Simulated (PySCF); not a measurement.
What settings do to a single point of Dy(CH3)3

The sound run of Dy(CH3)3 (singlet in the valence; each metal's 4f electrons, 9 of them, lie in its core potential, out of spins and levels) uses PySCF 2.14.0, RKS PBE, Dy lcecp-1-SVP with ECP55, C def2-SVP, H def2-SVP; non-relativistic Hamiltonian with scalar-relativistic core potentials where named; density fitting; no spin-orbit coupling, grid (50, 194), threshold 1e-8 Eh and 55 cycles, at the relaxed geometry:

```xyz
13

Dy    0.0000    0.0000   -0.9014
C     2.1614   -0.0166    0.0528
H     2.9583    0.4217   -0.5952
H     2.1620    0.5804    0.9951
H     2.4940   -1.0458    0.3245
C    -1.0663    1.8801    0.0528
H    -1.8443    2.3512   -0.5952
H    -1.5837    1.5821    0.9951
H    -0.3413    2.6827    0.3245
C    -1.0951   -1.8635    0.0528
H    -1.1140   -2.7728   -0.5952
H    -0.5783   -2.1626    0.9951
H    -2.1527   -1.6369    0.3245
```

There Dy1 has a Mulliken charge of 0.85 e and the dipole about the centre of mass is 4.20 D. Each run below changes one thing and starts from free metal ions and neutral atoms unless it says otherwise; with 55 cycles, smearing, a level shift and second-order steps follow where DIIS fails, and their cycles count. Energy shifts count from the sound run. On f atoms grids over 110 angular points are at least (60, 302).

| change | outcome | cycles | energy shift (eV) | largest force component (eV/Å) | charge on Dy1 (e) | dipole about the centre of mass (D) |
| --- | --- | --- | --- | --- | --- | --- |
| start from a density of up to 30 smeared cycles (not counted) | converged | 7 | 0.0000 | 0.02 | 0.85 | 4.20 |
| H12 put 1.1 Å from Dy1, limit 81 cycles | converged | 11 | 12.71 | 30.06 | 0.55 | 4.71 |
| all coordinates × 0.94 | converged | 8 | 1.04 | 2.45 | 0.76 | 3.71 |

Problem. How does the run with this change end: grid (30, 86)?

Solution. outcome converged, cycles 8, energy shift (eV) -0.0023, largest force component (eV/Å) 0.06, charge on Dy1 (e) 0.86, dipole about the centre of mass (D) 4.20.

Unsound on purpose, so not properties of the compound: H12 put 1.1 Å from Dy1, limit 81 cycles.

Forces carry noise of the integration grid, about 0.01 to 0.03 eV/Å.

An lcecp potential fixes the number of 4f electrons, so in runs with it no electron can move into or out of that shell.

Time and hardware: 6 timed runs behind this (inputs of 13 atoms) needed 5.3 s to 2.6 min of wall time each (median 7.8 s), on 2 threads of Arm Neoverse V1. The hosts were shared with other jobs.
